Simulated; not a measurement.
`[SiH3][CH2][AlH][Cl]` + `[NH2][AlH][Cl]` → `[SiH3][NH][AlH][Cl]` + `[CH3][AlH][Cl]`  (ligand exchange at the Si–C bond)

Calculated with an electronic-structure code (gas phase, PBE0-D4/def2-TZVP geometries, no zero-point term in ΔE). CBS: MP2 limit from def2 TZ/QZ plus the TZ coupled-cluster correction, frozen cores. Functionals use def2-TZVPP. B3LYP here is the variant with VWN-RPA as its local correlation; programs differ in this. Each species was taken in one conformer, which may not be the lowest.

Task: Is it downhill or uphill in electronic energy at CCSD(T)/CBS, and by how much? (Estimate.)

Result: The calculation gave: Downhill: ΔE = -9.8 kcal/mol.

Task: What do these levels give: B3LYP-D4, r2SCAN0-D4, CAM-B3LYP-D4, ωB97X-V, BLYP, r2SCAN, r2SCAN0, LC-ωPBE, HF/def2-TZVPP, SCS-MP2/def2-TZVPP, CCSD/def2-TZVPP, CCSD/CBS(def2)? (An estimate is asked.)

Result: The calculation gave: B3LYP-D4 -10.3, r2SCAN0-D4 -9.6, CAM-B3LYP-D4 -10.6, ωB97X-V -9.8, BLYP -10.1, r2SCAN -9.4, r2SCAN0 -9.6, LC-ωPBE -9.0, HF/def2-TZVPP -12.1, SCS-MP2/def2-TZVPP -10.7, CCSD/def2-TZVPP -10.2, CCSD/CBS(def2) -10.1 kcal/mol.

Largest T1 diagnostic among the species: 0.010.

From BLYP to BHLYP (50 % exact exchange), in def2-TZVPP and without D4, ΔE moves by −1.0 kcal/mol. Leaving LDA and LC-ωPBE aside and taking each functional with its dispersion term where it has one, the values, not all of them listed here, spread over 2.7 kcal/mol, from BHLYP-D4 to PBE-D4.

Wall-clock times of runs on species here (6 to 10 atoms): PBE-D4/def2-TZVPP single point (4 runs), 0.9 to 7 s each; CAM-B3LYP-D4/def2-TZVPP single point (4 runs), 1.4 to 10 s each; wB97X-V/def2-TZVPP single point (4 runs), 4.7 to 20 s each; PBE0-D4/def2-TZVP vibrational analysis (4 runs), 23 s to 5.2 min each. They ran on 2 threads of Arm Neoverse V1 or Intel Xeon Platinum 8259CL (where recorded). Some hosts were shared with other jobs. The program was a development build.
